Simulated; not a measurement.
`[NH]=[V]([NH2])([NH2])[OH]` + `CCC(C)N` → `[NH]=[V]([NH2])([NH2])[NH2]` + `CCC(C)O`  (formal exchange of groups at a V–O bond)

Computed with an electronic-structure code on PBE0-D4/def2-TZVP structures; ΔE is electronic, products minus reactants. CBS: MP2 limit from def2 TZ/QZ plus the TZ coupled-cluster correction, frozen cores. For V outer-core shells are correlated without core-valence functions, which leaves a few kJ/mol of doubt a bond. Scalar relativity is left out up to krypton. One conformer a species, not always the lowest.

```
                      species  CCSD(T)/CBS(def2) energy (Eh)
 `[NH]=[V]([NH2])([NH2])[OH]`                    -1186.43232
                    `CCC(C)N`                     -213.54258
`[NH]=[V]([NH2])([NH2])[NH2]`                    -1166.54466
                    `CCC(C)O`                     -233.41068
```

Q: Work out ΔE.

A: ΔE = (-1166.54466) + (-233.41068) − (-1186.43232) − (-213.54258) = 0.01956 Eh = +0.53 eV.

Largest T1 diagnostic among the species: 0.032, so the coupled-cluster value is less sure than usual.

Leaving LDA and LC-ωPBE aside and taking each functional with its dispersion term where it has one, the values, not all of them listed here, spread over 0.05 eV, from BHLYP-D4 to revPBE-D4. At CCSD(T), def2-SVP lies +0.12 eV from the extrapolated value and def2-TZVPP −0.01 eV.

Wall-clock times of runs on species here (11 to 16 atoms): revPBE-D4/def2-TZVPP single point (4 runs), 1.4 to 11 s each on 2 to 4 threads; CCSD(T)/def2-TZVPP single point (4 runs), 13 s to 11 min each on 2 to 4 threads, plus one NVIDIA H100 GPU for one of the runs. They ran on various Intel Xeon processors (where recorded). Some hosts and some GPUs were shared, and the program was a development build.
